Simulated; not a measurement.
Species: the protactinium ion Pa73+. Configuration: [Ar]. All-electron calculation, non-relativistic Kohn-Sham, TPSS, spin-polarised, spherical densities, point nucleus; meta-GGA in the generalised Kohn-Sham scheme; relativity is left out, which matters for an element this heavy. Program: a radial shooting solver on a logarithmic mesh with Libxc functionals.

Radial electron density D(r) = 4 pi r^2 rho(r):

r (bohr),D(r) (e/bohr)
0.001816,16.17
0.002254,23.00
0.00282,32.49
0.0035,44.24
0.004343,58.50
0.00539,74.62
0.00669,91.10
0.008303,105.5
0.01031,115.1
0.01289,117.7
0.016,113.9
0.01986,108.8
0.02465,110.0
0.03059,122.5
0.03796,141.1
0.04712,149.1
0.05895,129.8
0.07316,90.92
0.0908,61.75
0.1127,61.24
0.1399,69.71
0.1736,57.03
0.2154,28.23
0.2695,7.234
0.3345,0.9506
0.4151,0.05326
0.5152,0.001056

D(r) has 3 maxima, at r = 0.0124, 0.0456, 0.141 bohr, and minima at 0.0217, 0.101 bohr, inside which lie 1.95, 10.42 electrons.

The run behind this needed 0.12 s of wall time on one thread (processor not recorded).
